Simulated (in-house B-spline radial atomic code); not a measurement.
## OLYP excitations of neutral radium

Method: OLYP. Computed with a B-spline radial code for spherical atoms: linear response of the closed shell [Rn] 7s2 with the functional's adiabatic kernel; scalar-relativistic (spin-free one-electron X2C), finite nucleus, no spin-orbit coupling, no double excitations, S, P, D and F terms only; shells from n = 5 respond.

Spin-orbit coupling is strong here, so these LS terms don't match observed levels.

Command:
```bash
python run_td.py task.json out
```
Settings (radii: box in bohr, nucleus in fm):
```
Z                        88
electrons                88
configuration            [Rn] 7s2
hamiltonian              x2c
method                   optx,lyp
box_radius               75
rms_radius               5.7211
intervals                76
```

Cost of the run: 2.5 s on 1 thread of Arm Neoverse N1, on a shared host.

The lowest states, in the order of their Tamm-Dancoff energies; the method's threshold (minus the highest occupied level) is 2.948 eV. Labels give the largest channel, * marks a mixed state, and oscillator strengths are full-response dipole values. Measured ¹D terms are left out, since they can mix with doubly excited terms. Semilocal kernels can invert the small singlet-triplet splittings of Rydberg terms. Energies in eV:

```
     state  full response  Tamm-Dancoff  oscillator strength  measured (J-weighted term)
7s → 6d 3D          0.968         1.234                    -                       1.769
7s → 7p 3P              ?             ?                    -                           ?
7s → 6d 1D          1.797         1.826                    -                           -
7s → 7p 1P          2.353         2.434                 1.78                       2.568
7s → 8s 3S              ?             ?                    -                           ?
7s → 8s 1S          2.738         2.751                    -                           -
```

**Question.** Where does 7s → 8s 3S lie?

**Answer.** At 2.667 eV in full response, 2.676 eV in Tamm-Dancoff; measured 3.317 eV.

**Question.** Where does 7s → 7p 3P lie?

**Answer.** At 1.486 eV in full response, 1.637 eV in Tamm-Dancoff; measured 1.908 eV.

**Question.** How large is the singlet-triplet splitting of 7s → 6d (D terms) in Tamm-Dancoff?

**Answer.** 0.592 eV, from the unrounded values.

**Question.** What polarisabilities and dispersion coefficient does the method give?

**Answer.** Dipole 281.8 bohr³, quadrupole 10880 bohr⁵, C6 5857 hartree·bohr⁶ for two such species. Recommended dipole value: 246 ± 4 bohr³ (Schwerdtfeger and Nagle, table of static dipole polarizabilities (2023 update)), which includes relativity and correlation.
